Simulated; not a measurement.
Species: Am2+. Configuration: [Rn] 5f6 7p1 (not the ground configuration).

Calculated with a radial shooting solver on a logarithmic mesh with Libxc functionals: scalar-relativistic Kohn-Sham, PBE, spin-unpolarised, spherical densities, finite nucleus; Fermi nuclear charge, rms radius 5.9048 fm.

Energy parts (eV):
total: -826276.68
kinetic: 983838.68
electron-nucleus: -2100857.43
Hartree: 304332.83
exchange-correlation: -13590.76

Orbitals (lengths in bohr, moments of r in powers of bohr):
orbital  occ.  eigenvalue (eV)   <1/r>
1s          2        -125421.0   130.0
2s          2        -23761.61   30.67
2p          6        -19530.89   25.17
3s          2        -6077.269   11.27
3p          6        -4911.274   9.738
3d         10        -3945.720   9.000
4s          2        -1592.561   4.932
4p          6        -1211.947   4.305
4d         10        -844.9698   3.888
4f         14        -462.3656   3.548
5s          2        -373.9123   2.249
5p          6        -254.2409   1.932
5d         10        -132.4486   1.613
6s          2         -70.7072  0.9639
6p          6         -41.9063  0.7652
5f          6         -22.6899   1.063
7s          0         -17.2779  0.3812
6d          0         -16.6320  0.4977
7p          1         -11.8172  0.2945

The highest occupied level is 7p at -11.817 eV. The configuration is held as typed, so some empty levels lie below it. Summed over all electrons, <r^2> = 70.97 bohr^2, which gives a Langevin (diamagnetic) susceptibility term of -56.2 x 10^-6 cm^3/mol.

Timing: the calculation behind this took 0.24 s of wall time on one thread (processor not recorded).
